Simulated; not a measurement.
`[CH3][AlH][SiH2][AlH2]` + `O=C[TeH]` → `O=C[Te][SiH2][AlH2]` + `[CH3][AlH2]`  (cleavage of the Si–Al bond)

Program: an electronic-structure code. Geometries: PBE0-D4/def2-TZVP. ΔE: electronic, gas phase. CBS: MP2 limit from def2 TZ/QZ plus the TZ coupled-cluster correction, frozen cores. This one scheme is used for every species. DFT in def2-TZVPP. Elements past krypton have def2 core potentials. For Te outer-core shells are correlated without core-valence functions, which leaves a few kJ/mol of doubt a bond. One conformer a species, not always the lowest. Close contacts that the SMILES don't draw, and that count in the energies: Al···Te 2.86 Å in `O=C[Te][SiH2][AlH2]`.

```
         level  ΔE (kJ/mol)
       ωB97X-V        -55.9
MP2/def2-QZVPP        -80.1
```

(1) What does CCSD(T)/CBS give? (An estimate is asked.)

Largest T1 diagnostic among the species: 0.016.

## Answers

(1) The program gave: -67.0 kJ/mol. The listed levels differ from it by 11.1, -13.1 kJ/mol.

The D4 term adds −11.4 kJ/mol with B3LYP and −5.8 kJ/mol with PBE0; it sums over pairs of atoms, weighted by their polarisabilities, and B3LYP, whose exchange is more repulsive, gets the larger term. In def2-TZVPP, CCSD(T) changes the Hartree–Fock value by −18.3 kJ/mol (the triples alone add −5.7 kJ/mol) and MP2 changes it by −35.5 kJ/mol.

B3LYP here is the variant with VWN-RPA as its local correlation; programs differ in this.

CCSD(T)/CBS has its own doubt, a few kJ/mol and more with outer-core shells, so smaller differences from it don't rank the levels.

Wall-clock times of runs on species here (5 to 12 atoms): PBE0-D4/def2-TZVPP single point (4 runs), 1.2 to 4.4 s each on 2 to 4 threads; MP2/def2-QZVPP single point (3 runs), 7 to 28 s each on 2 to 4 threads; PBE0-D4/def2-TZVP vibrational analysis (3 runs), 34 s to 3.6 min each on 2 to 4 threads; CCSD(T)/def2-QZVPP single point, 6.2 min on 2 threads. They ran on Arm Neoverse V1 or Arm Neoverse V2 (where recorded). Some hosts were shared, and the program was a development build.
